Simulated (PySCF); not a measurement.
NICS in one family of compounds.

Probes without a nucleus sit at each ring's centroid and 1 Å off its mean plane on both sides; NICS is minus the shielding there, NICSzz its component along the normal. Level: GIAO PBE0/pcSseg-1 (PySCF, non-relativistic, gas phase) on the GFN2-xTB geometries, one conformer each. Atom numbers follow the mapped SMILES.

Task: Order these rings by mean NICS(1)zz, lowest (most negative) first (ppm).
A. ring N3–N4–C5–C7–C8 in `[CH3:1][CH2:2][n:3]1[n:4][c:5]([F:6])[cH:7][c:8]1[CH:9]1[CH2:10][CH2:11]1`
B. ring C3–C4–C5–N7–N8 in `[CH:1]#[C:2][c:3]1[cH:4][c:5]([F:6])[n:7][n:8]1[CH2:9][CH3:10]`
C. ring N4–N5–C6–C8–C9 in `[CH:1]#[C:2][CH2:3][n:4]1[n:5][c:6]([F:7])[cH:8][c:9]1[SiH3:10]`

Result: C (-27.3), B (-26.0), A (-24.6).

```csv
SMILES,ring,NICS(0),NICS(1),NICS(1)zz,HOMA,rms pucker (Å),ring atoms with four or more neighbours
C#CCn1nc(F)cc1[SiH3],5-membered ring with 2 N; formal bonds all aromatic,-13.6,-11.0,-27.3,0.98,0.00,0
C#Cc1cc(F)nn1CC,5-membered ring with 2 N; formal bonds all aromatic,-14.4,-10.8,-26.0,0.97,0.00,0
CCn1nc(F)cc1C1CC1,5-membered ring with 2 N; formal bonds all aromatic,-13.7,-10.4,-24.6,0.96,0.00,0
```

NICS(0) gives another order. The isotropic NICS(1) gives the same order. HOMA uses Krygowski's 1993 parameters. NICS(1) and NICS(1)zz are means over the two faces.

Time and hardware: 3 timed runs behind this (PBE0/pcSseg-1 NMR shielding; inputs of 17 to 22 atoms) took 43 s to 2.2 min of wall time each, on one thread of Arm Neoverse V1 or Intel Xeon Platinum 8488C (where recorded). Some hosts were shared, so the times are rough.
